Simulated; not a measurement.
Np II, configuration [Rn] 5f3.5 6d1.5 7s1 (fractional occupations, a model configuration). All-electron calculation, Dirac Kohn-Sham, BLYP, spin-unpolarised, spherical densities, finite nucleus; open shells are shared between the two j in proportion to 2j + 1; Fermi nuclear charge, rms radius 5.7436 fm. Program: a radial shooting solver on a logarithmic mesh with Libxc functionals.

Spin-orbit splittings of the eigenvalues, e(l+1/2) - e(l-1/2), with zeta = 2 splitting/(2l+1) and mean radii in bohr:

shell  occ.  splitting (eV)  zeta (eV)  <r> j=l-1/2  <r> j=l+1/2
2p        6            4040       2693      0.04494      0.05530
3p        6           933.3      622.2       0.1359       0.1545
3d       10           188.3      75.32       0.1332       0.1387
4p        6           244.7      163.1       0.3126       0.3494
4d       10           44.87      17.95       0.3456       0.3566
4f       14           11.80      3.372       0.3448       0.3502
5p        6           58.82      39.21       0.6786       0.7576
5d       10           8.775      3.510       0.8453       0.8730
5f      3.5           1.011     0.2888        1.347        1.386
6p        6           9.849      6.566        1.596        1.832
6d      1.5          0.6589     0.2636        2.772        2.915

The calculation behind this took 0.21 s (wall time) on one thread (processor not recorded).
